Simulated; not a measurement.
Calculated with an electronic-structure code (gas phase, PBE0-D4/def2-TZVP geometries, no zero-point term in ΔE). CCSD(T)/CBS is the MP2 limit (def2-TZVPP, def2-QZVPP) plus CCSD(T) − MP2 in def2-TZVPP, frozen cores. DFT in def2-TZVPP. Scalar relativity is left out up to krypton. One conformer a species, not always the lowest.

Reaction (ligand exchange at a Zn–C bond): `B[CH](Cl)[Zn][F]` + silanol → `[F][Zn][O][SiH3]` + `BCCl`

| level | ΔE (eV) |
| --- | --- |
| B2PLYP | -0.26 |
| PBE0 | -0.10 |
| HF/def2-TZVPP | -0.69 |
| MP2/def2-TZVPP | -0.19 |

Task: What does CCSD(T)/CBS give? (Best estimate.)

Result: The calculation gave: -0.24 eV. The listed levels differ from it by -0.02, 0.14, -0.45, 0.05 eV.

Largest T1 diagnostic among the species: 0.017.

From PBE to PBE0 (25 % exact exchange), in def2-TZVPP and without D4, ΔE moves by −0.12 eV. The D4 term adds +0.04 eV with B3LYP and +0.02 eV with PBE0; it sums over pairs of atoms, weighted by their polarisabilities, and B3LYP, whose exchange is more repulsive, gets the larger term.

B3LYP here is the variant with VWN-RPA as its local correlation; programs differ in this.

Wall-clock times of runs on species here (6 to 8 atoms): PBE0-D4/def2-TZVPP single point (4 runs), 1 to 3.2 s each; PBE0-D4/def2-TZVP vibrational analysis (3 runs), 22 to 75 s each. They ran on 2 to 4 threads of Arm Neoverse V1 or Arm Neoverse V2 (where recorded). Some hosts were shared with other jobs. The program was a development build.
